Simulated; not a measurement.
Reaction (redistribution): `[CH3][GeH2]/[N]=C\O` + `C[SiH2][CH2][AlH2]` → `C[SiH2][GeH2][CH3]` + `O/C=N/[CH2][AlH2]`

Computed with an electronic-structure code on PBE0-D4/def2-TZVP structures; ΔE is electronic, products minus reactants. CBS: MP2 limit from def2 TZ/QZ plus the TZ coupled-cluster correction, frozen cores. Double bonds are as drawn, so ΔE can hold a change between cis and trans. Functionals use def2-TZVPP. B3LYP here is the variant with VWN-RPA as its local correlation; programs differ in this. For Ge outer-core shells are correlated without core-valence functions, which leaves a few kJ/mol of doubt a bond. Scalar relativity is left out up to krypton. One conformer a species, not always the lowest.

`[CH3][GeH2]/[N]=C\O`:

Z-matrix (Å, degrees):
```
C
Ge 1 1.941
H 1 1.091 2 110.7
H 1 1.090 2 109.2 3 120.2
H 1 1.090 2 110.0 3 -120.5
N 2 1.849 1 107.1 3 -175.5
H 2 1.560 1 110.1 3 62.3
H 2 1.537 1 112.5 3 -58.2
C 6 1.254 2 125.7 1 -125.6
O 9 1.349 6 129.9 2 -0.8
H 9 1.093 6 121.4 2 179.2
H 10 0.968 9 109.0 6 0.5
```

`C[SiH2][CH2][AlH2]`:

Cartesian coordinates in Å:
```
C 0.271 -0.475 1.818
Si -0.788 0.498 0.619
C -0.670 -0.214 -1.107
Al 1.040 0.180 -1.946
H -0.072 -1.511 1.882
H 1.317 -0.488 1.503
H 0.225 -0.042 2.819
H -0.316 1.917 0.599
H -2.197 0.524 1.106
H -0.824 -1.297 -1.027
H -1.480 0.201 -1.717
H 1.151 1.327 -3.038
H 2.342 -0.621 -1.511
```

`C[SiH2][GeH2][CH3]`:

```xyz
14

C     2.104    0.052   -0.556
Si    0.551    1.064   -0.860
Ge   -1.148    0.518    0.718
C    -1.581   -1.396    0.659
H     2.501    0.244    0.443
H     2.879    0.300   -1.285
H     1.892   -1.016   -0.637
H     0.035    0.795   -2.233
H     0.863    2.519   -0.778
H    -0.676    0.878    2.144
H    -2.427    1.336    0.444
H    -2.355   -1.632    1.390
H    -0.696   -1.991    0.885
H    -1.941   -1.670   -0.333
```

`O/C=N/[CH2][AlH2]`:

Z-matrix (Å, degrees):
```
C
Al 1 1.975
N 1 1.441 2 111.6
H 1 1.098 2 107.0 3 119.2
H 1 1.105 2 109.9 3 -126.6
H 2 1.586 1 120.5 3 19.5
H 2 1.591 1 118.9 3 -161.7
C 3 1.254 1 119.7 2 -111.9
O 8 1.342 3 122.8 1 178.0
H 8 1.094 3 125.9 1 -2.2
H 9 0.967 8 106.5 3 -0.4
```

```
             level  ΔE (kJ/mol)  difference from CCSD(T)/CBS
         r2SCAN-D4         76.2                         -3.5
           PBE0-D4         67.0                        -12.7
           ωB97X-V         74.6                         -5.1
           ωB97M-V         78.5                         -1.2
            B2PLYP         76.4                         -3.3
               PBE         59.6                        -20.1
              PBE0         65.3                        -14.4
             B3LYP         66.6                        -13.1
SCS-MP2/def2-TZVPP         85.5                          5.8
   CCSD/def2-TZVPP         79.2                         -0.5
CCSD(T)/def2-TZVPP         80.4                          0.7
    MP2/def2-QZVPP         88.3                          8.6
SCS-MP2/def2-QZVPP         85.8                          6.1
      HF/CBS(def2)         83.2                          3.5
     MP2/CBS(def2)         87.7                          8.0
    CCSD/CBS(def2)         78.6                         -1.1
       CCSD(T)/CBS         79.7                            0
```

Largest T1 diagnostic among the species: 0.013.

The D4 term adds +3.6 kJ/mol with B3LYP and +1.7 kJ/mol with PBE0; it sums over pairs of atoms, weighted by their polarisabilities, and B3LYP, whose exchange is more repulsive, gets the larger term. From PBE to PBE0 (25 % exact exchange), in def2-TZVPP and without D4, ΔE moves by +5.7 kJ/mol.

CCSD(T)/CBS has its own doubt, a few kJ/mol and more with outer-core shells, so smaller differences from it don't rank the levels.

Wall-clock times of runs on species here (11 to 14 atoms): PBE0-D4/def2-TZVPP single point (4 runs), 2.4 to 3.9 s each on 2 to 4 threads, plus one NVIDIA H100 GPU for one of the runs; r2SCAN-D4/def2-TZVPP single point (4 runs), 3.3 to 6 s each on 2 to 4 threads, plus one NVIDIA H100 GPU for one of the runs; wB97X-V/def2-TZVPP single point (4 runs), 2.7 to 9.5 s each on 2 to 4 threads, plus one NVIDIA H100 GPU for one of the runs; MP2/def2-QZVPP single point (4 runs), 7 to 45 s each on 2 to 4 threads, plus one NVIDIA H100 GPU for one of the runs; PBE0-D4/def2-TZVP relaxation (4 runs), 20 to 69 s each on 2 to 4 threads, plus one NVIDIA H100 GPU for one of the runs; CCSD(T)/def2-TZVPP single point (4 runs), 4 s to 6.6 min each on 2 to 4 threads, plus one NVIDIA H100 GPU for one of the runs. They ran on various AMD EPYC, Arm Neoverse and Intel Xeon processors. The hosts and some GPUs were shared, and the program was a development build.
